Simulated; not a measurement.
Values are calculated unless marked as measured or tabulated.
He I, 2 electrons, occupied as [He].

Code: a radial shooting solver on a logarithmic mesh with Libxc functionals. Model: scalar-relativistic Kohn-Sham, LDA (Slater exchange, VWN5 correlation), spin-polarised, spherical densities, finite nucleus; Gaussian nuclear charge, rms radius 1.6755 fm.

Energy parts (Ry):
part                     energy
total                  -5.66993
kinetic                 5.53658
electron-nucleus      -13.25224
Hartree                 3.99247
exchange-correlation   -1.94674

Orbitals (lengths in bohr, moments of r in powers of bohr; r(max) is where P^2 peaks):
orbital  occ.  eigenvalue (Ry)  r(max)  <1/r>  <r^4>  <r^2>
1s          2         -1.14089  0.5696  1.657  4.828  1.286

The highest occupied level is 1s at -15.523 eV. Summed over all electrons, <r^2> = 2.573 bohr^2, which gives a Langevin (diamagnetic) susceptibility term of -2.04 x 10^-6 cm^3/mol. The electron density at the nucleus is 3.534 e/bohr^3 (large components only).

Time and hardware: the calculation behind this took 2.5 s (wall time) on one thread (processor not recorded).
